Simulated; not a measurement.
Cost and result for the atomization energy of C3H9InO3, SMILES `C[O][In]([O]C)[O]C` (16 atoms, 15 bonds).

| atom | x (Å) | y (Å) | z (Å) |
| --- | --- | --- | --- |
| C1 | 2.6913 | 0.1815 | -1.2361 |
| O2 | 1.3726 | 0.6736 | -1.2464 |
| In3 | 0.0009 | 0.0003 | -0.0004 |
| O4 | -1.8312 | 0.7262 | -0.0631 |
| C5 | -2.2041 | 1.7249 | -0.9824 |
| O6 | 0.4610 | -1.3983 | 1.3111 |
| C7 | -0.4875 | -1.9065 | 2.2185 |
| H8 | 2.7455 | -0.8906 | -1.4638 |
| H9 | 3.2570 | 0.7149 | -2.0072 |
| H10 | 3.1982 | 0.3450 | -0.2767 |
| H11 | -2.0926 | 1.4039 | -2.0258 |
| H12 | -3.2608 | 1.9590 | -0.8168 |
| H13 | -1.6326 | 2.6530 | -0.8558 |
| H14 | -0.8886 | -1.1360 | 2.8891 |
| H15 | -1.3369 | -2.3888 | 1.7185 |
| H16 | 0.0078 | -2.6620 | 2.8373 |

Charge 0, multiplicity 1. Correlated methods include outer-core shells of In, which these sets cover unevenly. In: def2 effective core potential. Geometry: relaxed with PBE0-D4/def2-TZVP. It is one conformer, not always the lowest. Program: an electronic-structure code. All runs use 2 threads of an AMD EPYC 7R13 on a shared host and a share of an NVIDIA H100 80 GB. Times are those of one run each, without the atoms' runs, and a repeat can differ threefold. Electronic energies, without spin–orbit coupling; frozen cores. CCSD(T)/CBS adds CCSD(T) − MP2 in def2-TZVPP to the MP2 limit, and its time is that of the two runs behind it. T1 = 0.017. With those shells the extrapolation isn't a true limit. HSE06 is the plane-wave form, built on full-range PBE exchange.

CCSD(T)/CBS is a level of theory with its own doubt, some kJ/mol a heavy atom from the limit and from the frozen cores, so smaller differences don't rank the functionals.

```json
{"level": "CCSD(T)/def2-SVP", "functions": "155", "wall time": "2.1 s", "atomization (kJ/mol)": "5489.6", "difference from CCSD(T)/CBS": "-342.9", "per bond": "-22.9"}
{"level": "PBE0-D4/def2-TZVPP", "functions": "362", "wall time": "2.3 s", "atomization (kJ/mol)": "5782.8", "difference from CCSD(T)/CBS": "-49.7", "per bond": "-3.3"}
{"level": "HSE06-D4/def2-TZVPP", "functions": "362", "wall time": "2.3 s", "atomization (kJ/mol)": "5787.8", "difference from CCSD(T)/CBS": "-44.7", "per bond": "-3.0"}
{"level": "revPBE-D4/def2-TZVPP", "functions": "362", "wall time": "2.8 s", "atomization (kJ/mol)": "5762.9", "difference from CCSD(T)/CBS": "-69.6", "per bond": "-4.6"}
{"level": "PBE-D4/def2-TZVPP (with forces)", "functions": "362", "wall time": "2.8 s", "atomization (kJ/mol)": "5931.1", "difference from CCSD(T)/CBS": "98.6", "per bond": "6.6"}
{"level": "CAM-B3LYP-D4/def2-TZVPP", "functions": "362", "wall time": "2.8 s", "atomization (kJ/mol)": "5824.5", "difference from CCSD(T)/CBS": "-8.0", "per bond": "-0.5"}
{"level": "r2SCAN-D4/def2-TZVPP (with forces)", "functions": "362", "wall time": "2.8 s", "atomization (kJ/mol)": "5814.5", "difference from CCSD(T)/CBS": "-18.0", "per bond": "-1.2"}
{"level": "PBE-QIDH/def2-TZVPP", "functions": "362", "wall time": "3.2 s", "atomization (kJ/mol)": "5742.1", "difference from CCSD(T)/CBS": "-90.4", "per bond": "-6.0"}
{"level": "B97M-V/def2-TZVPP", "functions": "362", "wall time": "3.3 s", "atomization (kJ/mol)": "5796.1", "difference from CCSD(T)/CBS": "-36.4", "per bond": "-2.4"}
{"level": "ωB97X-V/def2-TZVPP", "functions": "362", "wall time": "3.5 s", "atomization (kJ/mol)": "5818.1", "difference from CCSD(T)/CBS": "-14.4", "per bond": "-1.0"}
{"level": "MP2/def2-QZVPP", "functions": "694", "wall time": "4.8 s", "atomization (kJ/mol)": "5871.5", "difference from CCSD(T)/CBS": "39.0", "per bond": "2.6"}
{"level": "CCSD(T)/def2-TZVPP", "functions": "362", "wall time": "19 s", "atomization (kJ/mol)": "5664.5", "difference from CCSD(T)/CBS": "-168.0", "per bond": "-11.2"}
{"level": "CCSD(T)/CBS(def2)", "functions": "–", "wall time": "23 s", "atomization (kJ/mol)": "5832.5", "difference from CCSD(T)/CBS": "0.0", "per bond": "0.0"}
```

From PBE to PBE0 (25 % exact exchange), in def2-TZVPP and without D4, the atomization energy moves by −144.1 kJ/mol: exact exchange takes away binding that semilocal exchange gives to molecules. The D4 term adds +46.2 kJ/mol with B3LYP and +24.8 kJ/mol with PBE0; it sums over pairs of atoms, weighted by their polarisabilities, and B3LYP, whose exchange is more repulsive, gets the larger term. At CCSD(T), def2-SVP lies −342.8 kJ/mol from the extrapolated value and def2-TZVPP −167.9 kJ/mol: correlation converges slowly with the basis, and small sets miss more of it in the bonded molecule than in its fragments.

B3LYP here is the variant with VWN-RPA as its local correlation; programs differ in this.

Spin–orbit coupling would lower the free In atoms strongly, and the atomization energy with them, by more than many differences here.
